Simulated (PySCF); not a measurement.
## How does the HOMO energy change from PBE0/cc-pVDZ to PBE0/aug-cc-pVDZ?

All runs: PySCF with density fitting, gas phase, non-relativistic, closed shells, each molecule at its own PBE0-D3(BJ)/def2-SVP geometry. Shieldings use GIAOs. Basis functions per molecule: 81–128 in cc-pVDZ, 137–214 in aug-cc-pVDZ.

HOMO energy (eV):

```json
{"molecule": "C[C@@H]1C=C1O[SiH3]", "PBE0/cc-pVDZ": "-6.41", "PBE0/aug-cc-pVDZ": "-6.53"}
{"molecule": "C#CC[SiH2]OC", "PBE0/cc-pVDZ": "-7.32", "PBE0/aug-cc-pVDZ": "-7.48"}
{"molecule": "[SiH3]OC1=CCC1", "PBE0/cc-pVDZ": "-6.32", "PBE0/aug-cc-pVDZ": "-6.44"}
{"molecule": "CB(N)F", "PBE0/cc-pVDZ": "-7.98", "PBE0/aug-cc-pVDZ": "-8.29"}
{"molecule": "O=C1CC[C@@H]1[SiH3]", "PBE0/cc-pVDZ": "-6.98", "PBE0/aug-cc-pVDZ": "-7.18"}
{"molecule": "CC(=O)[SiH]1CC1", "PBE0/cc-pVDZ": "-6.70", "PBE0/aug-cc-pVDZ": "?"}
{"molecule": "CO[C@H]1C=C1[SiH3]", "PBE0/cc-pVDZ": "-7.01", "PBE0/aug-cc-pVDZ": "-7.21"}
```

Task: What should PBE0/aug-cc-pVDZ give for `CC(=O)[SiH]1CC1`?

Result: The basis change moves the other 6 molecules by -0.18 eV on average (standard deviation 0.07), which puts `CC(=O)[SiH]1CC1` at -6.70 − 0.18 = -6.88 eV. A straight line through the pairs, y = 1.105x + 0.55, gives -6.85 eV. The run gave -6.91 eV: the mean change misses by 0.03, the line by 0.06 eV.

Task: Which of the two rules would one have trusted beforehand?

Result: Leaving out each listed molecule in turn and predicting it from the rest, the mean change misses by 0.062 eV on average and the line by 0.033; so the fitted line, and for `CC(=O)[SiH]1CC1` it wasn't the closer one.

Task: How even is the effect, and which conclusions about the order would change?

Result: Among the 6 molecules with both values given it runs from -0.31 eV for `CB(N)F` to -0.12 eV for `C[C@@H]1C=C1O[SiH3]`; `CC(=O)[SiH]1CC1` moves by -0.21 eV, inside this range. The change is of one sign for all of them. No pair among the 6 changes order.

The figures describe these molecules alone; neither level is taken as the truth.

Wall-clock times with 9 to 14 atoms in the input: PBE0/cc-pVDZ NMR shielding (7 runs), 5.3 to 19 s each; PBE0/aug-cc-pVDZ NMR shielding (7 runs), 9.2 to 43 s each. They ran on one thread of various Arm Neoverse processors. Each time covers all that its run computed. The hosts were shared, so the times are rough.
